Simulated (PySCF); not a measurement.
Results of a calculation; reference values are marked as such.
**C2H8NO2Si**

The system: C2H8NO2Si, a small molecule (built as: C site whose three back bonds go to NHSiH3, OH, OH; end group CH2); neutral, doublet. The structure, one conformer, was relaxed in the gas phase by PBE0-D3(BJ)/def2-SVP. No frequency run checks that it is a minimum.

SMILES: [CH2]C(O)(O)N[SiH3]

```xyz
14

C     0.459   -0.063   -0.705
N     0.306    0.598    0.565
Si   -0.646   -0.069    1.870
O     0.197   -1.408   -0.385
O     1.744    0.110   -1.205
C    -0.492    0.446   -1.738
H     0.476    1.596    0.522
H    -2.021   -0.486    1.452
H     0.012   -1.217    2.557
H    -0.770    1.058    2.846
H     0.101   -1.894   -1.212
H     2.339   -0.111   -0.476
H    -0.153    1.178   -2.473
H    -1.557    0.248   -1.601
```
(Å; atoms numbered from 1)

EPR values by unrestricted B3LYP, IGLO-III on C N O Si, pcH-1 on H.

(1) Predict g and the largest hyperfine couplings. Where does the spin sit?

(2) How do the isotropic couplings move with BHandHLYP?

Results:

(1) g = 2.0021, 2.0023, 2.0027. The spin sits on C6 (107 %, bonded to 1 C + 2 H) by Mulliken populations.
```csv
atom,isotope,isotropic (MHz),"dipolar, principal values (MHz)"
C6,13C,87.9,"-77.8, -77.3, 155.2"
H13,1H,-63.1,"-37.5, -0.7, 38.2"
H14,1H,-58.8,"-37.1, -1.3, 38.3"
C1,13C,-31.9,"-1.6, -1.0, 2.7"
N2,14N,9.3,"-4.6, -4.4, 8.9"
O4,17O,-2.8,"-10.0, 4.4, 5.5"
```

(2) C6 87.9 to 116.5 MHz, H13 -63.1 to -75.8 MHz, H14 -58.8 to -70.6 MHz, C1 -31.9 to -40.0 MHz.

The 2 runs behind this took 3.2 min in all, one thread each of Arm Neoverse V2 on a shared host, launched as `OMP_NUM_THREADS=1 python cluster_run.py task.json out`.
